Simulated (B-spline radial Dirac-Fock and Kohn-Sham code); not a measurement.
Core and valence levels of Cs⁺

System: Cs⁺ in the configuration 1s2 2s2 2p6 3s2 3p6 3d10 4s2 4p6 4d10 5s2 5p6, inside a Watson sphere of charge -1 and radius 2.4 Å (a model of the Madelung potential; inside it an electron's potential energy is raised by 6.0 eV); nuclear rms radius 4.8041 fm (A = 133).

Calculated with a B-spline atomic structure program, using Dirac-Fock ΔSCF + Breit + QED. Electron correlation is not included. Energies are counted from the vacuum level.

All terms are in eV, carry their sign (relaxation lowers the binding energy) and add up to the binding energy; ⟨r⟩ is the mean radius of the orbital in the initial state.

```
  subshell  −ε (Koopmans)  relaxation   Breit  self-energy  vacuum polarisation  binding energy  ⟨r⟩ (bohr)
    K (1s)        36188.4      -68.81  -86.74       -51.71                 7.38         35988.5       0.026
   L1 (2s)         5778.2      -36.88   -8.37        -6.53                 0.86          5727.3       0.112
L2 (2p1/2)         5420.8      -40.62  -14.09         0.39                -0.01          5366.5       0.094
L3 (2p3/2)         5067.2      -39.12   -9.19        -0.21                -0.05          5018.7       0.100
   M1 (3s)         1244.9      -16.19   -1.22        -1.35                 0.17          1226.3       0.297
M2 (3p1/2)         1094.7      -16.78   -2.21         0.08                -0.01          1075.8       0.288
M3 (3p3/2)         1025.2      -16.17   -1.27        -0.03                -0.01          1007.7       0.299
M4 (3d3/2)          764.4      -17.93   -0.71         0.13                -0.01           745.9       0.271
M5 (3d5/2)          749.8      -17.68   -0.33         0.09                -0.01           731.9       0.274
   N1 (4s)          252.9       -5.87   -0.17        -0.28                 0.04           246.6       0.695
N2 (4p1/2)          196.7       -5.65   -0.35         0.03                 0.00           190.7       0.722
N3 (4p3/2)          182.4       -5.39   -0.16         0.00                 0.00           176.8       0.747
N4 (4d3/2)          88.88       -4.89   -0.02         0.03                 0.00           84.00       0.831
N5 (4d5/2)          86.46       -4.80    0.05         0.02                 0.00           81.73       0.841
   O1 (5s)          34.56       -0.86   -0.01        -0.04                 0.01           33.65       1.770
O2 (5p1/2)          18.73       -0.75   -0.03         0.01                 0.00           17.95       2.021
O3 (5p3/2)          16.89       -0.66   -0.01         0.00                 0.00           16.22       2.109
```

For the deepest level, K (1s), the Breit terms make up -0.241 % of the binding energy, QED -0.123 % and orbital relaxation -0.191 %.

Spin-orbit splittings: 2p 347.8 eV, 3p 68.06 eV, 3d 13.95 eV, 4p 13.86 eV, 4d 2.27 eV, 5p 1.73 eV.
